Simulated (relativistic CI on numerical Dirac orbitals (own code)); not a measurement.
## One change at a time: Bh XXXI

Base calculation: Dirac-Coulomb-Breit CI, separate exchange-only KLI orbitals for each configuration, model QED (radiative potential, 1s self-energy scaled to tabulated hydrogen-like ionisation energies), unscaled Slater integrals.

Configurations in the expansion (outside the closed core [Kr] 4d10): 4f¹⁴5s²5p⁶5d⁹, 4f¹⁴5s²5p⁶5d⁸5f, 4f¹⁴5s²5p⁵5d¹⁰, 4f¹⁴5s²5p⁶5d⁸6s, 4f¹⁴5s²5p⁶5d⁸5g, 4f¹⁴5s²5p⁵5d⁹5f, 4f¹⁴5s5p⁶5d¹⁰, 4f¹⁴5s²5p⁶5d⁸6p, 4f¹⁴5s²5p⁶5d⁷5f6s, 4f¹⁴5s²5p⁵5d⁹5g, 4f¹⁴5s5p⁶5d⁹5f, 4f¹⁴5s²5p⁶5d⁷6s6p, 4f¹⁴5s²5p⁶5d⁸6d, 4f¹⁴5s²5p⁵5d⁹6s, 4f¹⁴5s²5p⁶5d⁷5f5g, 4f¹⁴5s²5p⁶5d⁸7s, 4f¹⁴5s²5p⁶5d⁸6f, 4f¹⁴5s²5p⁶5d⁸7p, 4f¹³5s²5p⁶5d¹⁰, 4f¹⁴5p⁶5d¹⁰5f, 4f¹⁴5p⁶5d¹⁰6p, 4f¹⁴5s²5p⁶5d⁷6s², 4f¹⁴5s²5p⁶5d⁶5f6s², 4f¹⁴5s²5p⁶5d⁶5g6s², 4f¹⁴5s²5p⁵5d⁷5f6s², 4f¹⁴5p⁶5d¹⁰6s, 4f¹⁴5p⁵5d¹⁰5f6s. Double excitations out of closed p, d and f shells are left out; levels of such configurations are missing from the list, as are those of other unlisted configurations, and high levels can miss mixing partners.

Variants: (1) QED terms removed; (2) one mean potential for all configurations. Shifts of the energy above 4f¹⁴5s²5p⁶5d⁹ ²D5/2, in cm⁻¹, for the lowest level and the first level of each name with at least 55 % of one term (blank where a level changes its place among those of its configuration and J or its character, or is not in the variant):

| Level | Base | Δ(1) | Δ(2) |
| --- | --- | --- | --- |
| 4f¹⁴5s²5p⁶5d⁹ ²D5/2 | 0 | 0 | 0 |
| 4f¹⁴5s²5p⁶5d⁹ ²D3/2 | 223544 | -421 | -49 |
| 4f¹⁴5s²5p⁶5d⁸5f ⁴I°15/2 | 1478908 | +225 | -1553 |
| 4f¹⁴5s²5p⁶5d⁸5f ⁴H°13/2 | 1490430 | +223 | -1552 |
| 4f¹⁴5s²5p⁶5d⁸6s ⁴F9/2 | 1622134 | -5427 | -2534 |
| 4f¹⁴5s²5p⁶5d⁸5f ⁴F°3/2 | 1624124 | -6 | -1542 |
| 4f¹⁴5s²5p⁶5d⁸6s ²F7/2 | 1639300 | -5398 | -2465 |
| 4f¹⁴5s²5p⁶5d⁸5f ⁴I°11/2 | 1654976 | -8 | -1543 |
| 4f¹⁴5s²5p⁶5d⁸5f ²K°13/2 | 1671207 | -10 | -1546 |
| 4f¹⁴5s²5p⁶5d⁸5f ²I°11/2 | 1720699 | -46 | -1547 |
| 4f¹⁴5s²5p⁶5d⁸5f ²K°15/2 | 1721662 | -191 | -1542 |

At this charge energies of transitions that change n are usually good to better than 1 %, and those within a shell (Δn = 0) to a few per cent.

Ionisation energy from the two ground configurations alone: base 969.679 eV. The NIST ASD value (theoretical) is 969 eV.

LS names give the leading component of a level, which can be under half, so a name can repeat, a term be missing and a line seem to break the LS rules.

Cost: 3 timed runs behind this needed 11 to 14 s of wall time each, on one thread of Intel Xeon Platinum 8259CL (Skylake/Cascade Lake). The hosts were shared with other jobs, which can slow a run.
